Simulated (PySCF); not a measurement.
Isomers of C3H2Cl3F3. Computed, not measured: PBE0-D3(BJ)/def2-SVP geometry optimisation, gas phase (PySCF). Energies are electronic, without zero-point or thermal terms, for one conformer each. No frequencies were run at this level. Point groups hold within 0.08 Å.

Problem. Order them by energy at this level, lowest first, and give relative energies in kcal/mol.
A. `FC(F)(F)CC(Cl)(Cl)Cl` (1,1,1-trichloro-3,3,3-trifluoropropane)
B. `[F:1][C:2]([F:3])([F:4])[C@@H:5]([Cl:6])[CH:7]([Cl:8])[Cl:9]` with C2–C5–C7–Cl8 -67°

Solution. B (0.0), A (1.1).

Neighbours under 2.5 kcal/mol apart (FC(F)(F)[C@@H](Cl)C(Cl)Cl and FC(F)(F)CC(Cl)(Cl)Cl) can change places with a better method, another conformer or zero-point energy.

| SMILES | E (Eh) | E rel (kcal/mol) | dipole (D) | point group | A, B, C (MHz) |
| --- | --- | --- | --- | --- | --- |
| FC(F)(F)[C@@H](Cl)C(Cl)Cl | -1794.05327 | 0.0 | 1.68 | C1 | 1338, 733.8, 666.6 |
| FC(F)(F)CC(Cl)(Cl)Cl | -1794.05158 | 1.1 | 1.46 | near Cs | 1409, 683.2, 660.3 |

Problem. As an exercise, what shares would exp(−E/RT) give at 500 K from these electronic energies alone (no entropy, no degeneracies)?

Solution. RT = 0.994 kcal/mol: FC(F)(F)[C@@H](Cl)C(Cl)Cl 74.3 %, FC(F)(F)CC(Cl)(Cl)Cl 25.7 %.

Time and hardware: of two timed runs behind this (PBE0-D3(BJ)/def2-SVP geometry optimisation; inputs of 11 atoms), the shorter needed 62 s of wall time and the longer 4 min, on one thread of Arm Neoverse V1 (where recorded). Some hosts were shared with other jobs.
